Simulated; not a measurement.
Computed with an electronic-structure code on PBE0-D4/def2-TZVP structures; ΔE is electronic, products minus reactants. CCSD(T)/CBS adds triple-zeta CCSD(T) − MP2 to the extrapolated MP2 energy (def2 sets, frozen cores). This one scheme is used for every species. DFT in def2-TZVPP. B3LYP here is the variant with VWN-RPA as its local correlation; programs differ in this. For Ge outer-core shells are correlated without core-valence functions, which leaves a few kJ/mol of doubt a bond. Scalar relativity is left out up to krypton. One conformer a species, not always the lowest.

Reaction (substitution at a C–N bond): `N[CH]([SiH3])[GeH3]` + H–F → `F[CH]([SiH3])[GeH3]` + NH₃

Is it downhill or uphill in electronic energy at CCSD(T)/CBS, and by how much? (Best estimate.)

The program gave: Uphill: ΔE = +7.4 kcal/mol.

What do these levels give: B3LYP-D4, ωB97X-V, PBE0, MP2/def2-TZVPP, MP2/def2-QZVPP, SCS-MP2/def2-QZVPP? (Best estimate.)

The calculation gave: B3LYP-D4 3.9, ωB97X-V 4.4, PBE0 5.1, MP2/def2-TZVPP 9.5, MP2/def2-QZVPP 9.8, SCS-MP2/def2-QZVPP 7.6 kcal/mol.

Largest T1 diagnostic among the species: 0.012.

In def2-TZVPP, CCSD(T) changes the Hartree–Fock value by +4.6 kcal/mol (the triples alone add +0.4 kcal/mol) and MP2 changes it by +7.1 kcal/mol. The D4 term adds +2.1 kcal/mol with B3LYP and +1.1 kcal/mol with PBE0; it sums over pairs of atoms, weighted by their polarisabilities, and B3LYP, whose exchange is more repulsive, gets the larger term. From PBE to PBE0 (25 % exact exchange), in def2-TZVPP and without D4, ΔE moves by +1.7 kcal/mol.

Wall-clock times of runs on species here (2 to 13 atoms): PBE0-D4/def2-TZVPP single point (4 runs), 0.15 to 3.9 s each; CCSD(T)/def2-TZVPP single point (4 runs), 0.25 s to 3.6 min each. They ran on 2 to 4 threads of various AMD EPYC, Arm Neoverse and Intel Xeon processors (where recorded). Some hosts were shared, and the program was a development build.
